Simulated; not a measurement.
`C=C[SiH](F)O[SiH3]` + HCl → `F[SiH](Cl)O[SiH3]` + `C=C` at 600 K and 1 bar (ligand exchange at the Si–C bond).

Program: an electronic-structure code. Geometries: PBE0-D4/def2-TZVP. ΔE: electronic, gas phase. CBS: MP2 limit from def2 TZ/QZ plus the TZ coupled-cluster correction, frozen cores. This one scheme is used for every species. Each species was taken in one conformer, which may not be the lowest.

```tsv
species	CCSD(T)/CBS energy (Eh)	H − E (kJ/mol)	S (J/(mol·K))
`C=C[SiH](F)O[SiH3]`	-833.58428	300.6	524.6
HCl	-460.38127	35.4	207.2
`F[SiH](Cl)O[SiH3]`	-1215.52253	178.1	475.1
`C=C`	-78.48111	161.6	257.2
```

H − E and S are ideal-gas, rigid-rotor, harmonic terms from PBE0-D4/def2-TZVP, for one conformer and one mirror image of each species. 1 Eh = 2625.50 kJ/mol, R = 8.31446 J/(mol·K).

By hand: ΔE, ΔH, ΔS and ΔG.

ΔE = (-1215.52253) + (-78.48111) − (-833.58428) − (-460.38127) = -0.03809 Eh = -100.0 kJ/mol. Δ(H − E) = 178.1 + 161.6 − 300.6 − 35.4 = 3.7, so ΔH = -96.3 kJ/mol. ΔS = 475.1 + 257.2 − 524.6 − 207.2 = 0.5 J/(mol·K). ΔG = -96.3 − 600 × (0.5)/1000 = -96.6 kJ/mol.

By hand: the equilibrium constant, and the temperature at which ΔG would vanish if ΔH and ΔS stayed fixed.

log₁₀ K = −ΔG/(RT ln 10) = 8.4. ΔH and −TΔS have one sign here, so there is no such temperature. One of them is within its doubt of zero, so this could turn.

The number of gas molecules stays the same, so ΔS is small and ΔH decides. A doubt of 5 kJ/mol in ΔE shifts log₁₀ K by 0.4 here. Other conformers and mirror images would add mixing entropy, several J/(mol·K) or more a flexible species. Modes under 60 cm⁻¹, often nearly free rotors, make the harmonic entropy too high. These are equilibria of isolated gas molecules and say nothing of rates. Largest T1 diagnostic: 0.012 (customary marks: 0.02 for closed shells, 0.045 for open ones).

Wall-clock times of runs on species here (2 to 13 atoms): PBE0-D4/def2-TZVP relaxation (4 runs), 0.65 to 85 s each on 2 to 4 threads, plus one NVIDIA H100 GPU for one of the runs; PBE0-D4/def2-TZVP vibrational analysis (4 runs), 1.5 s to 1.8 min each on 2 to 4 threads, plus one NVIDIA H100 GPU for one of the runs. They ran on AMD EPYC 7R13 or Arm Neoverse V2 (where recorded). Some hosts and some GPUs were shared, so the times are rough. The program was a development build.
